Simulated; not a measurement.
ClFH4OSi2 can be A, `O[SiH](F)[SiH2]Cl`, or B, `F[SiH2]O[SiH2]Cl`.

Isolated molecules relaxed with PBE0-D4/def2-TZVP; ΔE leaves out vibrations. CCSD(T)/CBS is the MP2 limit (def2-TZVPP, def2-QZVPP) plus CCSD(T) − MP2 in def2-TZVPP, frozen cores. DFT in def2-TZVPP. Each species was taken in one conformer, which may not be the lowest.

A:

Z-matrix (Å, degrees):
```
Si
F 1 1.599
Si 1 2.352 2 107.1
O 1 1.631 2 111.2 3 -118.1
H 1 1.479 2 107.2 3 125.6
Cl 3 2.075 1 104.1 2 -86.9
H 3 1.483 1 114.7 2 30.9
H 3 1.485 1 112.7 2 157.0
H 4 0.961 1 117.4 2 80.6
```

B:

Z-matrix (Å, degrees):
```
Si
O 1 1.624
F 1 1.593 2 109.1
H 1 1.475 2 108.0 3 -117.1
H 1 1.477 2 110.4 3 118.1
Si 2 1.626 1 148.3 3 -64.1
Cl 6 2.050 2 109.9 1 -29.0
H 6 1.477 2 110.0 1 89.5
H 6 1.476 2 108.5 1 -147.0
```

Q: Which is lower in electronic energy at CCSD(T)/CBS, and by how much? (An estimate is asked.)

A: The calculation gave: B, by 132.7 kJ/mol.

Q: Give E(B) − E(A) in kJ/mol with B2PLYP, HF/def2-TZVPP, LDA (SPW92), BLYP-D4, ωB97M-V, MP2/def2-TZVPP, CCSD(T)/def2-SVP. (Best estimate.)

A: Computed: B2PLYP -136.2, HF/def2-TZVPP -160.7, LDA (SPW92) -104.2, BLYP-D4 -120.9, ωB97M-V -132.6, MP2/def2-TZVPP -141.7, CCSD(T)/def2-SVP -131.5. None reverses the order clearly.

Q: Does the order hold for the free energy at 298.15 K (harmonic terms from PBE0-D4)? (Estimate.)

A: The calculation gave: Yes: G(B) − G(A) = -138.0 kJ/mol, for one conformer each. Modes under 60 cm⁻¹, often nearly free rotors, make the harmonic entropy too high.

Largest T1 diagnostic: 0.012.

From r2SCAN to r2SCAN0 (25 % exact exchange), in def2-TZVPP and without D4, E(B) − E(A) moves by −5.2 kJ/mol. In def2-TZVPP, CCSD(T) changes the Hartree–Fock value by +26.3 kJ/mol (the triples alone add +4.0 kJ/mol) and MP2 by +18.9 kJ/mol.

Wall times of runs on species here (9 atoms): BLYP-D4/def2-TZVPP single point (2 runs), 1.6 to 3.3 s each; CCSD(T)/def2-SVP single point (2 runs), 2.9 to 6 s each; B97M-V/def2-TZVPP single point (2 runs), 6.5 to 12 s each; MP2/def2-QZVPP single point (2 runs), 14 to 28 s each; PBE0-D4/def2-TZVP relaxation (2 runs), 27 s to 2.4 min each; PBE0-D4/def2-TZVP vibrational analysis (2 runs), 95 s to 3.2 min each. They ran on 4 threads of Arm Neoverse N1 (where recorded). Some hosts were shared, and the program was a development build.
